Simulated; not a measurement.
Values are calculated unless marked as measured or tabulated.
The mean radii <r> (bohr) of the occupied orbitals of an atom or ion are listed with their occupations. Level of theory: scalar-relativistic Kohn-Sham, PBE, spin-polarised, spherical densities, finite nucleus; Fermi nuclear charge, rms radius of each element as measured or else 0.836 A^(1/3) + 0.57 fm (a radial shooting solver on a logarithmic mesh with Libxc functionals).

orbital  occ.       <r>
1s up       1  0.008966
1s down     1  0.008966
2s up       1   0.03774
2s down     1   0.03774
2p up       3   0.03921
2p down     3   0.03921
3s up       1   0.09922
3s down     1   0.09922
3p up       3    0.1105
3p down     3    0.1105
3d up       5    0.1026
3d down     5    0.1026
4s up       1    0.2115
4s down     1    0.2115
4p up       3    0.2416
4p down     3    0.2416
4d up       5    0.2499
4d down     5    0.2499
4f up       7    0.2361
4f down     7    0.2361
5s up       1    0.4142
5s down     1    0.4142
5p up       3    0.4853
5p down     3    0.4853
5d up       5    0.5439
5d down     5    0.5439
6s up       1    0.8215
6s down     1    0.8215
5f up       7    0.6251
5f down     7    0.6251
6p up       3     1.024
6p down     3     1.024
6d up       5     1.351
6d down     5     1.347
7s up       1     1.873
7s down     1     1.865
7p up       3     2.844
7p down     2     2.866

Name the element and its charge. Open shells, if any, are filled with parallel spins first.

Answer. Z = 117, tennessine, charge 0: Ts in [Rn] 5f14 6d10 7s2 7p5. The 1s radius gives Z: for a bare nucleus <r> = (2 gamma + 1)/(2Z) with gamma = sqrt(1 - (Z/c)^2), 0.008723 bohr for Z = 117, and screening makes it slightly larger (0.008966 here). The occupations add up to 117, and the charge is Z minus that.

The run behind this took 0.49 s of wall time on one thread (processor not recorded).
